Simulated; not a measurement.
Reactions of F2H5NO2Si2 (`O[SiH](F)N[SiH](O)F`).

Gas-phase electronic energies from the program, PBE0-D4/def2-TZVP geometries. CCSD(T)/CBS is the MP2 limit (def2-TZVPP, def2-QZVPP) plus CCSD(T) − MP2 in def2-TZVPP, frozen cores. This one scheme is used for every species. DFT in def2-TZVPP. B3LYP here is the variant with VWN-RPA as its local correlation; programs differ in this. Elements past krypton have def2 core potentials. For Ge, I outer-core shells are correlated without core-valence functions, which leaves a few kJ/mol of doubt a bond. Scalar relativity is left out up to krypton. Each species was taken in one conformer, which may not be the lowest.

```json
{"reaction": "`O[Si@@H](F)N[Si@@H](O)F` + `O[SiH2][AlH2]` → `O[SiH](F)[AlH2]` + `O[SiH2]N[SiH](O)F`", "CCSD/CBS(def2) (kJ/mol)": "17", "B3LYP-D4 (kJ/mol)": "17", "r2SCAN-D4 (kJ/mol)": "22", "CCSD(T)/CBS(def2) (kJ/mol)": "17"}
{"reaction": "`O[Si@@H](F)N[Si@@H](O)F` + `O[SiH2]S[SiH](O)O` → `O[SiH](O)S[SiH](O)F` + `O[SiH2]N[SiH](O)F`", "CCSD/CBS(def2) (kJ/mol)": "12", "B3LYP-D4 (kJ/mol)": "11", "r2SCAN-D4 (kJ/mol)": "13", "CCSD(T)/CBS(def2) (kJ/mol)": "12"}
{"reaction": "`O[Si@@H](F)N[Si@@H](O)F` + `[SiH3][SiH2]I` → `O[SiH](F)[SiH2]I` + `O[SiH](F)N[SiH3]`", "CCSD/CBS(def2) (kJ/mol)": "46", "B3LYP-D4 (kJ/mol)": "42", "r2SCAN-D4 (kJ/mol)": "47", "CCSD(T)/CBS(def2) (kJ/mol)": "45"}
{"reaction": "`O[Si@@H](F)N[Si@@H](O)F` + `C[SiH](N)O` → `N[SiH](O)F` + `C[Si@H](O)N[Si@@H](O)F`", "CCSD/CBS(def2) (kJ/mol)": "-6", "B3LYP-D4 (kJ/mol)": "-6", "r2SCAN-D4 (kJ/mol)": "-6", "CCSD(T)/CBS(def2) (kJ/mol)": "-6"}
{"reaction": "`O[Si@@H](F)N[Si@@H](O)F` + `Cl[CH2][GeH3]` → `O[SiH](F)CCl` + `O[SiH](F)[NH][GeH3]`", "CCSD/CBS(def2) (kJ/mol)": "58", "B3LYP-D4 (kJ/mol)": "56", "r2SCAN-D4 (kJ/mol)": "57", "CCSD(T)/CBS(def2) (kJ/mol)": "57"}
{"reaction": "`O[Si@@H](F)N[Si@@H](O)F` + `[SH][GeH3]` → `O[SiH](F)[S][GeH3]` + `N[SiH](O)F`", "CCSD/CBS(def2) (kJ/mol)": "14", "B3LYP-D4 (kJ/mol)": "14", "r2SCAN-D4 (kJ/mol)": "11", "CCSD(T)/CBS(def2) (kJ/mol)": "12"}
{"reaction": "`O[Si@@H](F)N[Si@@H](O)F` + `S[SiH2]Cl` → `O[SiH](F)S[SiH2]Cl` + `N[SiH](O)F`", "CCSD/CBS(def2) (kJ/mol)": "16", "B3LYP-D4 (kJ/mol)": "13", "r2SCAN-D4 (kJ/mol)": "11", "CCSD(T)/CBS(def2) (kJ/mol)": "13"}
{"reaction": "`O[Si@@H](F)N[Si@@H](O)F` + `Cl[SiH](Cl)[GeH3]` → `O[SiH2]N[SiH](O)F` + `F[Si](Cl)(Cl)[GeH3]`", "CCSD/CBS(def2) (kJ/mol)": "27", "B3LYP-D4 (kJ/mol)": "24", "r2SCAN-D4 (kJ/mol)": "26", "CCSD(T)/CBS(def2) (kJ/mol)": "26"}
{"reaction": "`O[Si@@H](F)N[Si@@H](O)F` + `C=N[SiH2]F` → `C=N[SiH](O)F` + `O[SiH](F)N[SiH2]F`", "CCSD/CBS(def2) (kJ/mol)": "7", "B3LYP-D4 (kJ/mol)": "12", "r2SCAN-D4 (kJ/mol)": "12", "CCSD(T)/CBS(def2) (kJ/mol)": "8"}
{"reaction": "`O[Si@@H](F)N[Si@@H](O)F` + `BC[SiH3]` → `BC[SiH](O)F` + `O[SiH](F)N[SiH3]`", "CCSD/CBS(def2) (kJ/mol)": "24", "B3LYP-D4 (kJ/mol)": "25", "r2SCAN-D4 (kJ/mol)": "27", "CCSD(T)/CBS(def2) (kJ/mol)": "24"}
```

Largest T1 diagnostic: 0.013, for `C=N[SiH2]F`.

Wall-clock times of runs on species here (6 to 15 atoms): PBE0-D4/def2-TZVPP single point (26 runs), 1.6 to 14 s each on 2 to 4 threads, plus one NVIDIA H100 GPU for 7 of the runs; B3LYP-D4/def2-TZVPP single point (26 runs), 2.2 to 17 s each on 2 to 4 threads, plus one NVIDIA H100 GPU for 7 of the runs; CCSD(T)/def2-QZVPP single point, 13 s on one NVIDIA H100 GPU, with 2 threads; MP2/def2-QZVPP single point (25 runs), 3.3 to 48 s each on 2 to 4 threads, plus one NVIDIA H100 GPU for 8 of the runs; CCSD(T)/def2-TZVPP single point (26 runs), 3 s to 5.3 min each on 2 to 4 threads, plus one NVIDIA H100 GPU for 9 of the runs; PBE0-D4/def2-TZVP vibrational analysis (18 runs), 33 s to 6.1 min each on 2 to 4 threads, plus one NVIDIA H100 GPU for one of the runs. They ran on various AMD EPYC, Arm Neoverse and Intel Xeon processors (where recorded). Some hosts and some GPUs were shared, and the program was a development build.
